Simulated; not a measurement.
All-electron atom: Bh8+ in [Rn] 5f13. Method: scalar-relativistic Kohn-Sham, PBEsol, spin-polarised, spherical densities, finite nucleus; open shells are filled with parallel spins first (spin-orbit coupling, left out, can overturn this in heavy ions); Fermi nuclear charge, rms radius 5.97 fm (estimated from 0.836 A^(1/3) + 0.57 fm); computed with a radial shooting solver on a logarithmic mesh with Libxc functionals.

Radial electron density D(r) = 4 pi r^2 rho(r):

r (bohr),D(r) (e/bohr),spin D(r)
0.0008358,42.41,-0.0000110
0.0009576,49.11,-0.0000126
0.001106,57.08,-0.0000145
0.001277,65.97,-0.0000165
0.001475,75.76,-0.0000187
0.001703,86.38,-0.0000210
0.001967,97.68,-0.0000232
0.002272,109.4,-0.0000254
0.002624,121.3,-0.0000274
0.00303,132.9,-0.0000291
0.003472,142.9,-0.0000303
0.004009,152.2,-0.0000311
0.00463,159.2,-0.0000315
0.005348,163.5,-0.0000317
0.006176,164.6,-0.0000321
0.007132,162.4,-0.0000337
0.008237,157.4,-0.0000378
0.009513,150.7,-0.0000462
0.01099,144.1,-0.0000612
0.01259,140.3,-0.0000836
0.01454,140.9,-0.000118
0.01679,148.3,-0.000163
0.01939,162.7,-0.000218
0.02239,182.1,-0.000271
0.02586,202.2,-0.000302
0.02986,216.8,-0.000256
0.03449,220.6,-0.00000546
0.03983,212.0,0.000748
0.04563,196.1,0.00251
0.0527,180.0,0.00674
0.06086,174.8,0.0158
0.07029,185.2,0.0338
0.08118,204.8,0.0664
0.09375,218.1,0.120
0.1083,211.3,0.199
0.125,185.1,0.298
0.1444,156.4,0.402
0.1654,145.3,0.472
0.1911,154.2,0.477
0.2207,166.8,0.383
0.2548,160.2,0.210
0.2943,129.7,0.0417
0.3399,92.63,0.00379
0.3925,69.36,0.193
0.4533,64.12,0.603
0.5236,65.45,1.09
0.5998,62.22,1.45
0.6927,52.31,1.56
0.8,40.34,1.40
0.9239,30.08,1.07
1.067,21.90,0.688
1.232,14.89,0.372
1.423,8.875,0.164
1.644,4.396,0.0562
1.898,1.735,0.0138
2.175,0.5686,0.00225
2.511,0.1305,0.0000160
2.9,0.02113,-0.0000745
3.35,0.002281,-0.0000162
3.869,0.0001550,-0.00000166

D(r) has 5 maxima, at r = 0.00603, 0.0334, 0.0968, 0.230, 0.524 bohr, and minima at 0.0133, 0.0594, 0.165, 0.450 bohr, inside which lie 1.79, 10.58, 30.22, 63.18 electrons.

The calculation behind this took 0.26 s on one thread (processor not recorded).
